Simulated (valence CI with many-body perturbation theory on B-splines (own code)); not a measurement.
## No LXX: key properties

Computed by relativistic CI+MBPT: five valence electrons over a frozen Dirac-Fock core [Ar] 3d10, radial functions for each j: 11 s, 11 p, 10 d, 8 f, 5 g, 2 h, with the one-electron correlation potential Σ1, the two-electron term Σ2, the three-electron term Σ3, Breit, model QED; selected CI, second order for the rest, scaled by the run's own slope (own B-spline code, finite nucleus).

No measured spectrum was set against this ion. As an estimate, large intervals hold to a few tenths of a per cent, small ones and those within an open d or f shell to about a per cent. Among the levels kept, up to 2200 cm⁻¹ of a level comes from second order outside the variational space, and about a tenth of that is noise between levels of different J, which matters for small intervals.

Levels are named by their leading jj configuration (3d3/2^4 stands for four electrons in 3d with j = 3/2), which in mixed levels can hold well under half, so a name can repeat and another be missing.

Rates and lifetimes use the calculated energies. Strong lines usually hold to 10 to 20 %, long lifetimes can be off by a factor of two.

Task: What is the ground level?

Result: (4s^2 4p1/2^2 4p3/2) J=3/2, composition 49 % 4s2 4p3 2P° + 27 % 4s2 4p3 2D° + 23 % 4s2 4p3 4S°, g = 1.331.

Task: How well does LS coupling describe the low levels?

Result: Among the lowest 20 levels the leading LS term, summed over configurations, holds 55 % on average. For single configurations the figures are 54 % in LS and 98 % in jj coupling. Terms mix most in the J = 5/2 level at 377.6 eV, where the leading one holds 36 %.

Task: Where does the other parity begin?

Result: At (4s^2 4p1/2^2 4d3/2) J=3/2, 258.7 eV.

Task: Among levels below 1617.0 eV, which E1 lines absorb most strongly from the ground level?

Result: to (4s^2 4p1/2 4p3/2 4d3/2) J=5/2 at 1.496 nm, f = 0.875; to (4s^2 4p1/2 4p3/2 4d3/2) J=3/2 at 1.489 nm, f = 0.847; to (4s 4p1/2^2 4p3/2^2) J=3/2 at 1.659 nm, f = 0.355.

Task: Name the longest-lived excited levels whose lifetime is computed, and their main decay.

Result: (4s^2 4p1/2 4p3/2 4d5/2) J=9/2 at 912.5 eV lives 3.85 ns, mostly by E2 to (4s^2 4p1/2^2 4d5/2) J=5/2; (4s^2 4p1/2 4p3/2^2) J=5/2 at 547.8 eV lives 2.07 ns, mostly by E2 to (4s^2 4p1/2^2 4p3/2) J=3/2; (4s^2 4p1/2 4p3/2^2) J=1/2 at 558.9 eV lives 1.08 ns, mostly by M1 to (4s^2 4p1/2^2 4p3/2) J=3/2.

Task: What is the ionisation energy?

Result: 5113 eV; NIST lists 5110 ± 50 eV (theoretical).

The calculation behind this took 5.2 min (wall time) on one thread of Arm Neoverse V1. The host was shared with other jobs, which can slow a run.
